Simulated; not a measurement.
Removal energies from the actinium ion Ac12+, [Xe] 4f14 5d9, by Delta-SCF beside the eigenvalue of the level emptied. Calculated with a radial shooting solver on a logarithmic mesh with Libxc functionals: scalar-relativistic Kohn-Sham, r2SCAN, spin-polarised, spherical densities, finite nucleus; meta-GGA in the generalised Kohn-Sham scheme; Fermi nuclear charge, rms radius of each element as measured or else 0.836 A^(1/3) + 0.57 fm. Open shells are filled with parallel spins first.

| removed from | final configuration | Delta-SCF (eV) | -eigenvalue (eV) |
|---|---|---|---|
| 5d | [Xe] 4f14 5d8 | 260.07 | 248.69 |
| 5p | [Kr] 4d10 4f14 5s2 5p5 5d9 | 361.97 | 349.39 |
| 5s | [Kr] 4d10 4f14 5s1 5p6 5d9 | 452.73 | 439.29 |
| 4f | [Xe] 4f13 5d9 | 503.56 | 481.33 |

Cost: 5 timed runs behind this took 0.3 to 0.32 s of wall time each (median 0.3 s), on one thread (processor not recorded).
